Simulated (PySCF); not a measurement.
All of these have the formula C2H7ClSi2. The calculation used TDDFT CAM-B3LYP/def2-SVPD, vertical, gas phase, core orbitals frozen in the response (PySCF 2.14.0, density-fitted response routines). Geometries: PBE0-D3(BJ)/def2-SVP; one conformer of each isolated species. Triplets are in the Tamm–Dancoff approximation.

A. `[SiH2]([SiH2]C=C)Cl`
B. `[SiH3]/C=C(\[SiH3])Cl`
C. `[SiH3]/C=C\[SiH2]Cl`
D. `[SiH2]1C[SiH](C1)Cl`

Lowest singlet levels (six at most, fewer where fewer were computed) with oscillator strengths:

1. 5.94 eV (f 0.129); 6.71 eV (f 0.062); 6.86 eV (f 0.263); 7.08 eV (f 0.001); 7.14 eV (f 0.053); 7.23 eV (f 0.008); T1 4.12 eV
2. 6.65 eV (f 0.005); 6.84 eV (f 0.000); 7.01 eV (f 0.002); 7.28 eV (f 0.006); 7.69 eV (f 0.000); 7.77 eV (f 0.006); T1 6.35 eV
3. 5.83 eV (f 0.295); 6.15 eV (f 0.001); 6.48 eV (f 0.000); 6.50 eV (f 0.003); 7.16 eV (f 0.002); 7.52 eV (f 0.018); T1 3.66 eV
4. 5.65 eV (f 0.003); 6.27 eV (f 0.303); 6.83 eV (f 0.013); 7.02 eV (f 0.003); 7.42 eV (f 0.020); 7.66 eV (f 0.006); T1 3.83 eV

Question: Match each spectrum to its molecule.

Answer: 1 = A, 2 = D, 3 = B, 4 = C.
- A: S1 at 5.94 eV, HOMO→LUMO (80%), HOMO→LUMO+1 (9%); Löwdin shares by element: HOMO silicon 36%, carbon 33% (atoms not listed hold the other 31%); LUMO carbon 43%, silicon 28% (atoms not listed hold the other 29%); HOMO -8.96 and LUMO 0.03 eV.
- B: S1 at 5.83 eV, HOMO→LUMO (96%); Löwdin shares by element: HOMO carbon 54%, chlorine 30%, silicon 6% or more; LUMO carbon 57%, silicon 21% (atoms not listed hold the other 22%); HOMO -8.99 and LUMO -0.32 eV; point group Cs, 1 of its 6 listed states under f = 0.0005.
- C: S1 at 5.65 eV, HOMO-1→LUMO (88%); Löwdin shares by element: HOMO carbon 67%, silicon 7% or more, chlorine 6% (atoms not listed hold the other 20%); LUMO carbon 55%, silicon 23% (atoms not listed hold the other 22%); HOMO -9.52 and LUMO -0.42 eV.
- D: S1 at 6.65 eV, HOMO→LUMO+1 (64%), HOMO→LUMO (24%); Löwdin shares by element: HOMO carbon 34%, silicon 29% (atoms not listed hold the other 37%); LUMO (one of a set within 0.03 eV) silicon 35%, carbon 23% (atoms not listed hold the other 43%); HOMO -9.25 and LUMO 0.88 eV; point group Cs, 2 of its 6 listed states under f = 0.0005.
A and B have S1 within 0.11 eV of each other; their strongest listed levels stand at 6.86 eV (f 0.263) and 5.83 eV (f 0.295).

Without π bonds the low states are Rydberg-like; a valence basis with one diffuse set may place them up to an eV too high.

Time and hardware: 4 timed runs behind this (TDDFT CAM-B3LYP/def2-SVPD; inputs of 12 atoms) took 75 s to 4.4 min of wall time each, on one thread of various Arm Neoverse processors. The hosts were shared with other jobs.
